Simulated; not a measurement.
Excited configurations of Db IV: one electron is placed in a higher orbital outside [Rn] 5f14 6d1. The ground configuration is [Rn] 5f14 6d2. All-electron calculation, scalar-relativistic Kohn-Sham, PBE, spin-unpolarised, spherical densities, finite nucleus; Fermi nuclear charge, rms radius 5.96 fm (estimated from 0.836 A^(1/3) + 0.57 fm). Program: a radial shooting solver on a logarithmic mesh with Libxc functionals. Excitation = E - E(ground); binding = E(ion) - E, where the ion is the core of charge +4; n* = 4/sqrt(2 binding) in atomic units, and the quantum defect is n - n*.

outer orbital  excitation (eV)  binding (eV)     n*  quantum defect  eigenvalue (eV)
6f                      18.338        14.295  3.902           2.098          -11.851
7s                      -0.919        33.552  2.547           4.453          -29.417
7p                       8.508        24.124  3.004           3.996          -21.004
7d                      16.872        15.761  3.717           3.283          -13.747
7f                      23.249         9.384  4.817           2.183           -8.145

The Delta-SCF ionisation energy is 32.633 eV (NIST Atomic Spectra Database: 33 eV, theoretical). Self-interaction in the functional shifts the binding energies and quantum defects, so they are the method's values and not measured ones. Spin polarisation and multiplet splitting are left out, so open shells lie too high by an amount that depends on their filling. Spin-orbit splitting is averaged out at the scalar-relativistic level. A negative excitation energy means that this level of theory puts the configuration below the NIST ground configuration.

Beside tabulated values, note that spin-unpolarised runs miss the spin-polarisation part of the exchange energy of open shells, and scalar-relativistic runs lack spin-orbit coupling.

Run times: 7 timed runs behind this needed 0.24 to 0.27 s of wall time each (median 0.25 s), on one thread (processor not recorded).
